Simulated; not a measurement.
Values are calculated unless marked as measured or tabulated.
A nucleus of charge 89.2 with 89 electrons, configuration [Rn] 6d1 7s2. Code: a radial shooting solver on a logarithmic mesh with Libxc functionals. Model: Dirac Kohn-Sham, LDA (Slater exchange, Perdew-Wang correlation), spin-unpolarised, spherical densities, finite nucleus; open shells fill j = l - 1/2 first; Fermi nuclear charge, rms radius 5.6697 fm.

Normalised radial functions P(r) = r R(r) (large component), r in bohr:

r           5d3/2    5d5/2    6s1/2
0.002029   0.0003   0.0001   0.0888
0.003279   0.0008   0.0004   0.1101
0.005299   0.0025   0.0014   0.1218
0.008564   0.0078   0.0051   0.1056
0.01384    0.0240   0.0180   0.0372
0.02237    0.0700   0.0573  -0.0860
0.03614    0.1793   0.1571  -0.1827
0.05841    0.3609   0.3351  -0.0753
0.09365    0.4525   0.4485   0.2107
0.1513     0.0795   0.1224   0.1269
0.2446    -0.5928  -0.5555  -0.3469
0.3953    -0.2774  -0.3317   0.0774
0.6388     0.9291   0.8582   0.4884
1.032      1.0663   1.0822  -0.5441
1.668      0.3535   0.3876  -0.9007
2.696      0.0332   0.0404  -0.2917
4.357      0.0006   0.0008  -0.0224
7.041      0.0000   0.0000  -0.0002
11.38      0.0000   0.0000  0.0000

5d3/2: eigenvalue -86.832 eV, 2 radial nodes at r = 0.160, 0.443 bohr, <r> = 0.939 bohr, 90 % of the charge inside 1.37 bohr. 5d5/2: eigenvalue -80.498 eV, 2 radial nodes at r = 0.165, 0.456 bohr, <r> = 0.968 bohr, 90 % of the charge inside 1.42 bohr. 6s1/2: eigenvalue -42.760 eV, 5 radial nodes at r = 0.0163, 0.0666, 0.171, 0.379, 0.833 bohr, <r> = 1.59 bohr, 90 % of the charge inside 2.26 bohr.

The run behind this took 0.18 s of wall time on one thread (processor not recorded).
